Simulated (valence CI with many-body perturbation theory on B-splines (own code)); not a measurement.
The numbers below are computed, except where a source is named.
**From CI to CI+MBPT in Bh XXXIV**

Method: configuration interaction combined with many-body perturbation theory (CI+MBPT): six valence electrons over a frozen Dirac-Fock core [Xe] 4f14, radial functions for each j: 7 s, 7 p, 8 d, 6 f, 4 g, 1 h, with the one-electron correlation potential Σ1, the two-electron term Σ2, the three-electron term Σ3, Breit, model QED; selected CI, second order for the rest, scaled by the run's own slope (own B-spline code, finite nucleus).

No measured spectrum was set against this ion. As an estimate, large intervals hold to a few tenths of a per cent, small ones and those within an open d or f shell to about a per cent. Not all symmetries were solved, so the list stops early. Among the levels kept, up to 460 cm⁻¹ of a level comes from second order outside the variational space, and about a tenth of that is noise between levels of different J, which matters for small intervals. Only levels of the ground parity were solved; by the run's estimate the other parity begins above the list, which can be wrong where configurations are misplaced.

Each rung adds one term. CI alone is the Dirac-Coulomb CI over the frozen core; QED comes last and gives the full result, which names the levels. Energies are above (5d3/2^4 5d5/2^2) J=4 on the same rung, in cm⁻¹.

Levels are named by their leading jj configuration (3d3/2^4 stands for four electrons in 3d with j = 3/2), which in mixed levels can hold well under half, so a name can repeat and another be missing.

| Level | CI alone | + Σ1 | + Σ2 | + Σ3 | + Breit | Full |
| --- | --- | --- | --- | --- | --- | --- |
| (5d3/2^4 5d5/2^2) J=2 | 17268 | 17275 | 17791 | 17017 | 17174 | 17175 |
| (5d3/2^4 5d5/2^2) J=0 | 60469 | 60525 | 62670 | 60895 | 61328 | 61339 |
| (5d3/2^3 5d5/2^3) J=3 | 211367 | 213334 | 215952 | 216017 | 213074 | 213583 |
| (5d3/2^3 5d5/2^3) J=4 | 215463 | 217408 | 219287 | 219278 | 216212 | 216715 |
| (5d3/2^3 5d5/2^3) J=1 | 222106 | 224070 | 227565 | 226935 | 224174 | 224684 |
| (5d3/2^3 5d5/2^3) J=5 | 238117 | 240085 | 240447 | 239888 | 236620 | 237124 |

Task: How does the ionisation energy move along the ladder, and which term matters most?

Result: CI alone 1084.5, + Σ1 1086.8, + Σ2 1089.6, + Σ3 1089.6, + Breit 1089.1, + QED 1089.2 eV. The largest step is Σ2, 2.9 eV. NIST lists 1088 ± 5 eV (theoretical).

The calculation behind this took 42 min of wall time on one thread of Intel Xeon at 2.3 GHz. The host was shared with other jobs.
